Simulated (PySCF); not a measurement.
Radial density of At⁺ (astatine, charge +1)

BP86, [Xe] 4f14 5d10 6s2 6p4, high-spin 3P determinant. All numbers are calculated (PySCF 2.14, scalar relativity through the core potential, in aug-cc-pVDZ-PP with ECP60MDF). This is the valence pseudo-density: the core potential removes the inner electrons and smooths the orbitals near the nucleus.

```tsv
r (bohr)	4πr²ρ (e/bohr)	4πr²(ρα − ρβ)
0.00918	1.192e-05	0.0000
0.0154	3.164e-05	0.0000
0.0260	7.540e-05	0.0000
0.0437	0.0001449	0.0000
0.0735	0.0003128	0.0000
0.124	0.002150	0.0001
0.208	0.02813	0.0005
0.350	0.7196	0.0131
0.588	12.94	0.1950
0.989	21.41	-0.0054
1.66	6.553	0.8037
2.80	1.967	0.7551
4.71	0.1430	0.0619
7.92	3.656e-05	0.0000
```

Energies and moments cover only the electrons outside the core potential. Spin-orbit coupling is strong in this species (close to jj coupling), so the high-spin LS determinant is a model state, not a physical level.

(1) Where is the radial spin density 4πr²(ρα − ρβ) most negative, and why is it negative at all?

Results:

(1) Around r = 0.989 bohr, down to -0.0054 e/bohr: exchange with the open shell polarises the paired shells in an unrestricted calculation.

Cost: the PySCF run behind this took 0.52 s (wall time) on one thread of Arm Neoverse V1. The host was shared with other jobs, which can slow a run. Work shared with other runs, such as the integrals, isn't counted.
